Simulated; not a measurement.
Values are calculated unless marked as measured or tabulated.
All-electron atom: Pm in [Kr] 4d10 4f5 5p6 6s2 6p2 (not the ground configuration). Code: a radial shooting solver on a logarithmic mesh with Libxc functionals. Model: scalar-relativistic Kohn-Sham, PBE, spin-polarised, spherical densities, point nucleus; open shells are filled with parallel spins first (spin-orbit coupling, left out, can overturn this in heavy ions).

Unscreened Slater integrals over Kohn-Sham orbitals (cm^-1). They are taken over the spin-up orbitals. Empty in this configuration: 5s.

\begin{tabular}{lr}
integral & value \\ \hline
F0(6p,6p) & 43866 \\
F2(6p,6p) & 24030 \\
F0(6p,6s) & 48223 \\
G1(6p,6s) & 30250 \\
F0(6p,4f) & 57389 \\
F2(6p,4f) & 7491.1 \\
G2(6p,4f) & 1883.2 \\
G4(6p,4f) & 1716.8 \\
F0(6p,5p) & 55392 \\
F2(6p,5p) & 12842 \\
G0(6p,5p) & 2285.1 \\
G2(6p,5p) & 3095.5 \\
F0(6p,5s) & 56024 \\
G1(6p,5s) & 3654.2 \\
F0(6s,6s) & 54882 \\
F0(6s,4f) & 70950 \\
G3(6s,4f) & 2927.1 \\
F0(6s,5p) & 67684 \\
G1(6s,5p) & 5195.4 \\
F0(6s,5s) & 68698 \\
G0(6s,5s) & 2982.3 \\
F0(4f,4f) & 215390 \\
F2(4f,4f) & 100990 \\
F4(4f,4f) & 63066 \\
F6(4f,4f) & 45284 \\
F0(4f,5p) & 145850 \\
F2(4f,5p) & 53781 \\
G2(4f,5p) & 29941 \\
G4(4f,5p) & 22964 \\
F0(4f,5s) & 161330 \\
G3(4f,5s) & 33661 \\
F0(5p,5p) & 123690 \\
F2(5p,5p) & 66957 \\
F0(5p,5s) & 131460 \\
G1(5p,5s) & 88463 \\
F0(5s,5s) & 141400 \\
\end{tabular}

Derived for the open shells (J is the average intra-shell exchange parameter used in DFT+U). 4f: F4/F2 = 0.624, F6/F2 = 0.448, J = (286 F2 + 195 F4 + 250 F6)/6435 = 8159 cm^-1. 6p: J = F2/5 = 4806 cm^-1.

The run behind this needed 0.29 s on one thread (processor not recorded).
